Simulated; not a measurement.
Results of a calculation; reference values are marked as such.
The promethium ion Pm59+, configuration [He].

Level of theory: scalar-relativistic Kohn-Sham, r2SCAN, spin-polarised, spherical densities, finite nucleus; meta-GGA in the generalised Kohn-Sham scheme; Fermi nuclear charge, rms radius 4.962 fm (a radial shooting solver on a logarithmic mesh with Libxc functionals).

Energy parts (eV):
part                      energy
total                 -105716.43
kinetic                117923.06
electron-nucleus      -224750.50
Hartree                  2233.28
exchange-correlation    -1122.27

Orbitals (lengths in bohr, moments of r in powers of bohr):
| orbital | occ. | eigenvalue (eV) | <r^2> |
|---|---|---|---|
| 1s | 2 | -51931.32 | 0.0007217 |
| 2s | 0 | -12729.75 | 0.01021 |
| 2p | 0 | -12181.75 | 0.007812 |

The highest occupied level is 1s at -51931 eV. The density falls to 0.001 e/bohr^3 at r = 0.15 bohr.

Timing: the run behind this took 0.06 s (wall time) on one thread (processor not recorded).
